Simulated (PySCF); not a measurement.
Species: benzenepropanethiol, C9H12S.
Numbering: `[SH:1][CH2:2][CH2:3][CH2:4][c:5]1[cH:6][cH:7][cH:8][cH:9][cH:10]1` (hydrogens: H11 on S1; H12, H13 on C2; H14, H15 on C3; H16, H17 on C4; H18 on C6; H19 on C7; H20 on C8; H21 on C9; H22 on C10)

Computed by this run: PBE0-D3(BJ)/def2-SVP geometry optimisation, gas phase in PySCF; density fitting, grid level 2; the optimiser is geomeTRIC in internal coordinates, started from a GFN2-xTB structure.

Step 0: E = -20339.5806 eV
```
atom  x, y, z in Å  |  force x, y, z in eV/Å
S1      3.0182    1.3079   -0.4119   -0.448   0.457  -0.065
C2      2.0274    0.6023    0.9515    0.525  -0.349  -0.389
C3      1.7054   -0.8704    0.7523   -0.208   0.443  -0.439
C4      0.8387   -1.1182   -0.4887   -0.113   0.107   0.511
C5     -0.5004   -0.4490   -0.3594    0.460  -0.329  -0.208
C6     -1.4911   -1.0090    0.4382   -0.050   0.021   0.015
C7     -2.7117   -0.3779    0.5947   -0.041  -0.029   0.064
C8     -2.9577    0.8255   -0.0445   -0.087   0.058  -0.006
C9     -1.9782    1.3907   -0.8423   -0.050   0.070   0.003
C10    -0.7577    0.7570   -0.9984   -0.035   0.049  -0.024
H11     4.0736    0.5117   -0.2484    0.414  -0.309   0.056
H12     1.1156    1.1988    0.9691   -0.275   0.240   0.097
H13     2.5779    0.7658    1.8780    0.027   0.081   0.349
H14     1.1773   -1.2235    1.6421   -0.119  -0.197   0.288
H15     2.6354   -1.4384    0.6631    0.265  -0.208   0.071
H16     1.3604   -0.7355   -1.3678    0.167   0.032  -0.245
H17     0.7045   -2.1951   -0.6103   -0.032  -0.314  -0.103
H18    -1.3046   -1.9497    0.9378    0.082  -0.412   0.209
H19    -3.4731   -0.8252    1.2173   -0.331  -0.195   0.258
H20    -3.9110    1.3186    0.0770   -0.411   0.216   0.051
H21    -2.1639    2.3292   -1.3440   -0.086   0.405  -0.223
H22     0.0046    1.2038   -1.6212    0.347   0.162  -0.269
```

Task: Estimate the geometry and energy of step 1. (The exact step hangs on the optimiser's Hessian estimate; all steps are aligned on step 0, rigid shifts and turns removed.)

Result: E = -20339.6496 eV, largest force 0.176 eV/Å
```
atom  x, y, z in Å  |  force x, y, z in eV/Å
S1      2.9999    1.3886   -0.3878    0.114  -0.131   0.024
C2      2.0750    0.5940    0.9658   -0.088   0.104   0.034
C3      1.7258   -0.8683    0.7416    0.023  -0.067   0.065
C4      0.8332   -1.1367   -0.4721    0.056  -0.010  -0.087
C5     -0.5081   -0.4655   -0.3676   -0.039   0.025   0.036
C6     -1.5168   -1.0145    0.4337    0.039  -0.084   0.026
C7     -2.7415   -0.3722    0.5891   -0.059  -0.022   0.041
C8     -2.9817    0.8402   -0.0557   -0.055   0.025   0.012
C9     -1.9896    1.3974   -0.8586   -0.018   0.068  -0.037
C10    -0.7654    0.7493   -1.0127    0.081   0.018  -0.053
H11     4.0935    0.5890   -0.3041   -0.108   0.105  -0.044
H12     1.1563    1.2004    1.0511    0.062  -0.043   0.013
H13     2.6331    0.7257    1.9055   -0.016  -0.016  -0.023
H14     1.2189   -1.2374    1.6531    0.041   0.021  -0.037
H15     2.6576   -1.4549    0.6464   -0.046   0.007   0.003
H16     1.3557   -0.7865   -1.3775   -0.029  -0.023   0.024
H17     0.6956   -2.2257   -0.5774    0.016   0.032   0.008
H18    -1.3365   -1.9681    0.9416   -0.011   0.031  -0.012
H19    -3.5160   -0.8218    1.2172    0.021   0.012  -0.020
H20    -3.9422    1.3480    0.0672    0.024  -0.013  -0.010
H21    -2.1694    2.3469   -1.3710    0.008  -0.029   0.011
H22     0.0121    1.1917   -1.6438   -0.018  -0.009   0.024
```

The energy changes by -0.0690 eV. The first-order estimate −F·Δx gives -0.1442 eV and the mean of the old and new forces, exact on a quadratic surface, -0.0682 eV. The step makes an angle of 72° with the force vector and moves no atom by more than 0.097 Å.

What follows is the cost of the whole optimisation. The run took 3.2 min wall on an Arm Neoverse V2 with one thread (shared host), and the process peaked at 0.94 GiB of memory.
